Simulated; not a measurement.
Valence configurations of Np (all share [Rn]). All-electron calculation, Dirac Kohn-Sham, PBEsol, spin-unpolarised, spherical densities, point nucleus; open shells fill j = l - 1/2 first. Program: a radial shooting solver on a logarithmic mesh with Libxc functionals. Order these by energy: 5f4 6d0.5 7s2 7p0.5; 5f4 6d1 7s2; 5f4 6d1 7p2; 5f6 7p1; 5f4 6d1.5 7s1.5; 5f3 6d1 7s2 7p1; 5f3 6d2 7s2; 5f4 7s2 7p1; 5f3 6d2 7p2.

Answer. From the lowest, in eV above it: 5f4 6d1 7s2 0.000; 5f4 6d0.5 7s2 7p0.5 0.556; 5f4 6d1.5 7s1.5 0.915; 5f4 7s2 7p1 1.291; 5f3 6d2 7s2 2.969; 5f6 7p1 4.738; 5f3 6d1 7s2 7p1 4.994; 5f4 6d1 7p2 5.642; 5f3 6d2 7p2 9.060. NIST lists [Rn] 5f4 6d1 7s2 as the ground configuration; this level of theory agrees among the configurations tried. The energies are those of spherical spin-averaged densities, not of single terms. No valid solution was reached for [Rn] 5f6 6d1.

Run times: 10 timed runs behind this (1 unconverged or failed) lasted 0.25 to 2.5 s of wall time each (median 0.26 s), on one thread (processor not recorded).
